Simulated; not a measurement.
Reactions of `[CH3][V]([CH3])(=[O])[F]`.

Isolated molecules relaxed with PBE0-D4/def2-TZVP; ΔE leaves out vibrations. CCSD(T)/CBS adds triple-zeta CCSD(T) − MP2 to the extrapolated MP2 energy (def2 sets, frozen cores). This one scheme is used for every species. DFT in def2-TZVPP. def2 core potentials past Kr. For Mo, V outer-core shells are correlated without core-valence functions, which leaves a few kJ/mol of doubt a bond. Scalar relativity is left out up to krypton. One conformer a species, not always the lowest.

| reaction | CCSD(T)/CBS(def2) (kJ/mol) |
| --- | --- |
| `[CH3][V]([CH3])(=[O])[F]` + HCl → `[CH3][V](=[O])([F])[Cl]` + CH₄ | -161 |
| `[CH3][V]([CH3])(=[O])[F]` + `[O]=[Mo]([OH])([OH])=[S]` → `[CH3][V](=[O])([OH])[F]` + `[CH3][Mo](=[O])([OH])=[S]` | ? |
| `[CH3][V]([CH3])(=[O])[F]` + H₂O → `[CH3][V](=[O])([OH])[F]` + CH₄ | -129 |
| `[CH3][V]([CH3])(=[O])[F]` + NH₃ → `[CH3][V]([NH2])(=[O])[F]` + CH₄ | -112 |

(1) Fill in the missing values. (An estimate is asked.)

Largest T1 diagnostic: 0.032, for `[CH3][V]([NH2])(=[O])[F]`, so its coupled-cluster energy is less sure.

Answers

(1) The program gave: `[CH3][V]([CH3])(=[O])[F]` + `[O]=[Mo]([OH])([OH])=[S]` → `[CH3][V](=[O])([OH])[F]` + `[CH3][Mo](=[O])([OH])=[S]`: -44.3 kJ/mol.

Wall-clock times of runs on species here (2 to 11 atoms): PBE0-D4/def2-TZVPP single point (10 runs), 0.2 to 7.5 s each; CCSD(T)/def2-TZVPP single point (10 runs), 0.25 s to 13 min each. They ran on 2 to 4 threads of various AMD EPYC and Arm Neoverse processors (where recorded). Some hosts were shared, and the program was a development build.
